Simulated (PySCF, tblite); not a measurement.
Compound: 3-chloropyridine, C₅H₄ClN.
Numbering: `[Cl:1][c:2]1[cH:3][cH:4][cH:5][n:6][cH:7]1` (hydrogens: H8 on C3; H9 on C4; H10 on C5; H11 on C7)

Computed with GFN2-xTB (tblite), gas phase: Langevin dynamics at 400 K from the optimised GFN2-xTB geometry, time step 0.5 fs, friction 0.01 fs⁻¹, 2000 steps. Over the second half of the run the saved frames average 375 K.

Frame at 250 fs, instantaneous temperature 301 K:
```
atom  x, y, z in Å
Cl1     2.711    0.070   -0.242
C2      0.963   -0.290   -0.062
C3     -0.010    0.673   -0.266
C4     -1.321    0.334    0.125
C5     -1.655   -1.003    0.441
N6     -0.686   -1.938    0.467
C7      0.544   -1.591    0.322
H8      0.312    1.643   -0.641
H9     -1.961    1.124    0.402
H10    -2.584   -1.378    0.694
H11     1.245   -2.414    0.526
```

Frame at 425 fs, instantaneous temperature 435 K:
```
atom  x, y, z in Å
Cl1     2.824   -0.397   -0.501
C2      1.196   -0.725    0.039
C3      0.185    0.275    0.168
C4     -1.113   -0.102    0.568
C5     -1.340   -1.458    0.909
N6     -0.332   -2.343    0.921
C7      0.921   -1.958    0.542
H8      0.419    1.286   -0.164
H9     -1.839    0.679    0.646
H10    -2.240   -1.816    1.311
H11     1.591   -2.684    0.827
```

Frame at 625 fs, instantaneous temperature 391 K:
```
atom  x, y, z in Å
Cl1     3.175   -0.590   -0.325
C2      1.583   -0.891    0.274
C3      0.525   -0.368   -0.448
C4     -0.761   -0.763   -0.039
C5     -0.922   -1.497    1.086
N6      0.112   -1.958    1.815
C7      1.349   -1.596    1.492
H8      0.418    0.204   -1.413
H9     -1.665   -0.415   -0.516
H10    -1.817   -2.059    1.289
H11     2.032   -2.145    2.104
```

Frame at 800 fs, instantaneous temperature 419 K:
```
atom  x, y, z in Å
Cl1     2.924   -0.165   -0.220
C2      1.265   -0.532   -0.010
C3      0.415   -0.773   -1.056
C4     -0.922   -1.027   -0.739
C5     -1.319   -1.121    0.614
N6     -0.464   -0.897    1.605
C7      0.803   -0.511    1.334
H8      0.767   -0.802   -2.131
H9     -1.608   -1.185   -1.586
H10    -2.316   -1.606    0.792
H11     1.532   -0.322    2.150
```

Frame at 1000 fs, instantaneous temperature 231 K:
```
atom  x, y, z in Å
Cl1     2.691    0.044   -0.816
C2      1.005   -0.439   -0.285
C3      0.186   -1.039   -1.295
C4     -1.132   -1.342   -0.835
C5     -1.411   -0.990    0.452
N6     -0.575   -0.491    1.338
C7      0.678   -0.183    1.003
H8      0.565   -1.428   -2.249
H9     -1.986   -1.688   -1.451
H10    -2.436   -1.077    0.859
H11     1.316    0.190    1.802
```

**Question.** What do single points at PBE0/pcSseg-1 (PySCF, gas phase) give on these frames?

**Answer.** 
```
t (fs)  GFN2-xTB E above start (eV)  DFT E above lowest frame (eV)  HOMO (eV)  LUMO (eV)  dipole (D)
   250                         0.46                           0.24      -7.58      -1.29        2.09
   425                         0.42                           0.15      -7.61      -1.35        2.15
   625                         0.58                           0.36      -7.58      -1.29        2.03
   800                         0.35                           0.00      -7.43      -1.26        2.10
  1000                         0.52                           0.24      -7.66      -1.59        2.18
```

Both levels order the frames alike by energy; measured from each level's lowest frame they differ by 0.13 eV at most. The HOMO–LUMO gap runs from 6.07 to 6.29 eV. These are instantaneous structures, not minima.

**Question.** And the isotropic GIAO shieldings (ppm) from the same runs?

**Answer.** 
```json
{"atom": "Cl1", "250 fs": "687.7", "425 fs": "724.1", "625 fs": "723.5", "800 fs": "734.9", "1000 fs": "659.6", "mean": "706.0", "range": "75.3"}
{"atom": "C2", "250 fs": "32.6", "425 fs": "42.2", "625 fs": "45.9", "800 fs": "42.3", "1000 fs": "36.3", "mean": "39.9", "range": "13.3"}
{"atom": "C3", "250 fs": "42.2", "425 fs": "37.3", "625 fs": "43.9", "800 fs": "44.9", "1000 fs": "37.0", "mean": "41.1", "range": "7.9"}
{"atom": "C4", "250 fs": "55.9", "425 fs": "53.3", "625 fs": "53.6", "800 fs": "49.0", "1000 fs": "52.3", "mean": "52.8", "range": "6.9"}
{"atom": "C5", "250 fs": "31.0", "425 fs": "27.2", "625 fs": "33.0", "800 fs": "31.7", "1000 fs": "33.2", "mean": "31.2", "range": "6.0"}
{"atom": "N6", "250 fs": "-102.6", "425 fs": "-128.0", "625 fs": "-133.6", "800 fs": "-118.1", "1000 fs": "-116.7", "mean": "-119.8", "range": "31.0"}
{"atom": "C7", "250 fs": "32.3", "425 fs": "28.2", "625 fs": "26.5", "800 fs": "21.9", "1000 fs": "33.2", "mean": "28.4", "range": "11.3"}
{"atom": "H8", "250 fs": "23.5", "425 fs": "23.6", "625 fs": "22.6", "800 fs": "23.1", "1000 fs": "23.0", "mean": "23.2", "range": "1.0"}
{"atom": "H9", "250 fs": "24.6", "425 fs": "24.1", "625 fs": "24.4", "800 fs": "23.9", "1000 fs": "23.8", "mean": "24.2", "range": "0.8"}
{"atom": "H10", "250 fs": "23.2", "425 fs": "22.8", "625 fs": "23.0", "800 fs": "22.1", "1000 fs": "22.5", "mean": "22.7", "range": "1.1"}
{"atom": "H11", "250 fs": "22.6", "425 fs": "23.2", "625 fs": "22.2", "800 fs": "21.9", "1000 fs": "22.2", "mean": "22.4", "range": "1.3"}
```

The cost below is that of the whole dynamics run. Hardware: Arm Neoverse V1, one thread, shared host with 64 logical CPUs at a one-minute load of 11. Cost: 9.6 s, 0.18 GiB resident at most.
